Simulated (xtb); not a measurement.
C2H5S (SMILES C[CH]S), doublet, at a GFN2-xTB geometry, atoms displaced at random by about 0.06 Å a coordinate; GFN2-xTB (xtb 6.7.1).

Starting point, a job that works:

xtb was given this input:
```
$ xtb mol.xyz --gfn 2 --chrg 0 --uhf 1 --ohess --json

# file mol.xyz
8

C     -1.69165501     0.09259420     0.06965223
C     -0.37499436    -0.49812548     0.44655109
S      1.11211745     0.22316015    -0.22272614
H     -2.01780065    -0.20033148    -0.86093146
H     -2.53688912    -0.18432756     0.74886691
H     -1.53707011     1.31947126     0.19303434
H     -0.24734352    -1.56175351     0.54167902
H      0.72957374     1.33631289    -0.29882891
```

It converges to -10.00001 Eh.

Edit:
```diff
-$ xtb mol.xyz --gfn 2 --chrg 0 --uhf 1 --ohess --json
+$ xtb mol.xyz --gfn 2 --chrg 0 --uhf 1 --ohess --alpb dmo --json
```

**Question.** What happens when this is run?

**Answer.** The solvent name is misspelt. The program stops before any SCF cycle: `-1- solv_model_loadInternalParam: solvent: 'dmo' is not parametrized`.

Edit:
```diff
-$ xtb mol.xyz --gfn 2 --chrg 0 --uhf 1 --ohess --json
+$ xtb mol.xyz --gfn 2 --chrg 0 --uhf 1 --ohess --optimise --json
```

**Question.** What does the program do after this edit?

**Answer.** An option is misspelt. The program ignores the option; the run is otherwise unchanged.

Edit:
```diff
-$ xtb mol.xyz --gfn 2 --chrg 0 --uhf 1 --ohess --json
+$ xtb mol.xyz --gfn 3 --chrg 0 --uhf 1 --ohess --json
```

**Question.** What happens when this is run?

**Answer.** --gfn 3 names no method. The program accepts it and gives the same energy as the correct input, -10.00001 Eh, so here the slip does no harm.
